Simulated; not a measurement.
All-electron atom: Cs15+ in [Ar] 3d10 4p6 4d6 (not the ground configuration). Calculated with a radial shooting solver on a logarithmic mesh with Libxc functionals: scalar-relativistic Kohn-Sham, r2SCAN, spin-polarised, spherical densities, finite nucleus; open shells are filled with parallel spins first (spin-orbit coupling, left out, can overturn this in heavy ions); meta-GGA in the generalised Kohn-Sham scheme; Fermi nuclear charge, rms radius 4.8041 fm.

Local quantities along the radius. ELF = 1/(1 + alpha^2) is the electron localisation function; alpha = (tau - tau_W)/tau_unif compares the Pauli kinetic energy density with that of the uniform gas (summed over spins); 4 pi r^2 rho is in e/bohr; r v_xc is r times the local exchange-correlation potential of spin up (hartree bohr, multiplicative part alone). tau is taken from the large components.

r (bohr)    ELF    alpha  4 pi r^2 rho    r v_xc
0.00117   0.999  0.02403         2.930   -0.1158
0.001499  0.999  0.02443         4.450   -0.1324
0.001936  0.999  0.02543         6.779   -0.1545
0.002481  0.999  0.02715         10.05   -0.1816
0.003179  0.999  0.02991         14.66   -0.2149
0.004074  0.999  0.03421         20.92   -0.2549
0.005221  0.998  0.04093         29.05   -0.3020
0.006744  0.997  0.05221         39.27   -0.3579
0.008642  0.995  0.07081         50.26   -0.4185
0.01107   0.989   0.1043         60.81   -0.4845
0.01419   0.972   0.1691         68.71   -0.5555
0.01819   0.916   0.3035         71.75   -0.6290
0.02349   0.737   0.5977         69.22   -0.6532
0.0301    0.457    1.091         64.33   -0.5731
0.03858   0.324    1.445         63.41   -0.6679
0.04943   0.427    1.158         71.61   -0.7533
0.06386   0.657   0.7225         86.15   -0.9700
0.08183   0.748   0.5807         93.03    -1.067
0.1049    0.627   0.7718         83.79    -1.078
0.1344    0.365    1.319         69.14    -1.018
0.1722    0.395    1.237         68.71    -1.123
0.2224    0.676   0.6916         77.86    -1.437
0.285     0.755   0.5698         68.24    -1.427
0.3653    0.482    1.037         40.49    -1.080
0.4681    0.198    2.014         24.06   -0.9148
0.5998    0.548   0.9073         24.18    -1.478
0.7748    0.723   0.6183         19.66    -1.467
0.9929    0.546   0.9122         8.539    -1.152
1.272     0.151    2.369         1.762   -0.4910
1.63      0.008    11.07        0.1525   -0.2601
2.089     0.000    102.6      0.004607  -0.08426

On this mesh the ELF has minima near r = 0.039, 0.15, 0.47 bohr, which separate the shells, and maxima near 0.082 (0.75), 0.29 (0.75), 0.77 (0.72).

The calculation behind this took 0.19 s (wall time) on one thread of Intel Xeon Platinum 8488C. The host was shared, so the time is rough.
